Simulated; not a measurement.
Values are calculated unless marked as measured or tabulated.
All-electron atom: K2+ in [He] 2s2 2p5 3s2 3p6 (not the ground configuration). Level of theory: scalar-relativistic Kohn-Sham, PBE, spin-polarised, spherical densities, finite nucleus; open shells are filled with parallel spins first; Fermi nuclear charge, rms radius 3.4349 fm (a radial shooting solver on a logarithmic mesh with Libxc functionals).

Unscreened Slater integrals over Kohn-Sham orbitals (hartree). They are taken over the spin-up orbitals.

F0(3p,3p): 0.70801
F2(3p,3p): 0.35618
F0(3p,3s): 0.73345
G1(3p,3s): 0.48805
F0(3p,2p): 0.96282
F2(3p,2p): 0.18190
G0(3p,2p): 0.071071
G2(3p,2p): 0.073379
F0(3s,3s): 0.76191
F0(3s,2p): 1.0127
G1(3s,2p): 0.080496
F0(2p,2p): 2.6861
F2(2p,2p): 1.2592

Derived for the open shells (J is the average intra-shell exchange parameter used in DFT+U). 2p: J = F2/5 = 0.2518 hartree.

Run time: the run behind this took 0.13 s (wall time) on one thread (processor not recorded).
